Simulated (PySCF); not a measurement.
Species: C7H12BrCl.
Cartesian coordinates in Å at the PBE0-D3(BJ)/def2-SVP level; atoms count from 1:
```xyz
21
C7H12BrCl angstrom
Cl     2.454   -3.864    0.022
C      1.569   -2.290   -0.050
C      0.190   -2.485   -0.667
C     -0.821   -1.463   -0.150
C     -0.662   -0.019   -0.618
C      0.714    0.594   -0.389
Br     0.581    2.523   -0.759
C      1.806   -0.003   -1.270
C      2.474   -1.276   -0.741
H      1.436   -2.017    1.008
H      0.257   -2.466   -1.768
H     -0.163   -3.490   -0.394
H     -0.806   -1.491    0.954
H     -1.832   -1.791   -0.439
H     -0.884    0.054   -1.696
H     -1.417    0.596   -0.106
H      0.995    0.557    0.674
H      2.599    0.742   -1.422
H      1.369   -0.183   -2.265
H      3.284   -1.015   -0.042
H      2.960   -1.779   -1.592
```

Theory: PBE0-D3(BJ)/def2-SVP geometry optimisation, gas phase (PySCF).

Take the most abundant isotopes and a rigid rotor. The values belong to one conformer with, in the numbering `[Cl:1][C@@H:2]1[CH2:3][CH2:4][CH2:5][C@H:6]([Br:7])[CH2:8][CH2:9]1`, Cl1–C2–C3–C4 151°, C2–C3–C4–C5 71°, C3–C4–C5–C6 -54°, C4–C5–C6–Br7 -170°.

**Question.** Give the principal moments of inertia and the rotational constants in GHz.

**Answer.** Ia = 206.37, Ib = 1342.95, Ic = 1496.90 u·Å²; 505379 MHz·u·Å²/I gives 2449, 376.3 and 337.6 MHz, that is A = 2.4489, B = 0.3763, C = 0.3376 GHz.

**Question.** Classify the top.

**Answer.** A near-prolate asymmetric top; Ray's κ = -0.963.

**Question.** Is it planar, by Δ = Ic − Ia − Ib?

**Answer.** Not planar: Δ = Ic − Ia − Ib = -52.41 u·Å². For a rigid frame Δ = −2 Σ m c², so Σ m c² = 26.21 u·Å² lies off the ab plane: 14.08 from hydrogen and 12.13 from heavier atoms. The atom farthest from that plane is 1.69 Å away.

**Question.** Give the other two planar moments, Paa and Pbb, and the rms extents of the mass along the axes.

**Answer.** Paa = Σ m a² = (Ib + Ic − Ia)/2 = 1316.74 and Pbb = Σ m b² = (Ia + Ic − Ib)/2 = 180.16 u·Å². With the mass M = 209.98 u, the rms extents √(P/M) along a, b and c are 2.50, 0.93, 0.35 Å.

**Question.** Where do the levels up to J = 4 lie, in MHz?

**Answer.** Above 0(0,0):
J = 1: 1(0,1) 714, 1(1,1) 2786, 1(1,0) 2825
J = 2: 2(0,2) 2141, 2(1,2) 4176, 2(1,1) 4292, 2(2,1) 10509, 2(2,0) 10510
J = 3: 3(0,3) 4281, 3(1,3) 6259, 3(1,2) 6491, 3(2,2) 12651, 3(2,1) 12654, 3(3,1) 23111, 3(3,0) 23111
J = 4: 4(0,4) 7131, 4(1,4) 9036, 4(1,3) 9423, 4(2,3) 15507, 4(2,2) 15515, 4(3,2) 25968, 4(3,1) 25968, 4(4,1) 40610, 4(4,0) 40610
The levels of one J sum to (2J + 1)J(J + 1)(A + B + C)/3.

**Question.** Predict some low-J microwave lines.

**Answer.** The dipole components are |μa| = 0.16 D, |μb| = 1.04 D, |μc| = 0.04 D. The squared components, which scale the intensities, stand as 0.02 : 1.00 : 0.00 (a : b : c). Some lines, for components of 0.1 D or more:

| type | branch | J(Ka,Kc) | MHz | lower level (cm⁻¹) |
| --- | --- | --- | --- | --- |
| a | Q | 4(1,3) ← 4(1,4) | 387 | 0.301 |
| a | R | 1(0,1) ← 0(0,0) | 714 | 0.000 |
| b | R | 4(0,4) ← 3(1,3) | 872 | 0.209 |
| a | R | 3(0,3) ← 2(0,2) | 2140 | 0.071 |
| a | R | 4(1,4) ← 3(1,3) | 2777 | 0.209 |
| a | R | 4(0,4) ← 3(0,3) | 2850 | 0.143 |
| a | R | 4(2,2) ← 3(2,1) | 2861 | 0.422 |
| b | R | 4(1,4) ← 3(0,3) | 4755 | 0.143 |
| b | Q | 4(2,2) ← 4(1,3) | 6091 | 0.314 |
| b | Q | 4(2,3) ← 4(1,4) | 6470 | 0.301 |
| b | R | 2(2,1) ← 1(1,0) | 7684 | 0.094 |
| b | R | 3(2,2) ← 2(1,1) | 8359 | 0.143 |
| b | R | 3(2,1) ← 2(1,2) | 8478 | 0.139 |
| b | R | 4(2,2) ← 3(1,3) | 9256 | 0.209 |
| b | Q | 3(3,0) ← 3(2,1) | 10457 | 0.422 |
| b | R | 3(3,1) ← 2(2,0) | 12601 | 0.351 |
| b | R | 4(3,2) ← 3(2,1) | 13314 | 0.422 |
| b | R | 4(3,1) ← 3(2,2) | 13317 | 0.422 |
| b | Q | 4(4,1) ← 4(3,2) | 14642 | 0.866 |
| b | R | 4(4,1) ← 3(3,0) | 17499 | 0.771 |
| b | R | 4(4,0) ← 3(3,1) | 17499 | 0.771 |

**Question.** Estimate the classical rotational partition function at 25 K, 200 K and 298.15 K.

**Answer.** Point group C1, symmetry number σ = 1; q = (√π/σ)·√((kT/h)³/(ABC)), k/h = 20836.6 MHz/K: 37800 at 25 K, 855000 at 200 K, 1560000 at 298.15 K.

No frequency check. Constants of a rigid frame at the computed geometry: no zero-point averaging, no centrifugal distortion. Quadrupole hyperfine structure (35Cl, 79Br) is left out.

The PBE0-D3(BJ)/def2-SVP geometry optimisation behind this (21 atoms in its input) took 2.3 min of wall time on one thread (processor not recorded).
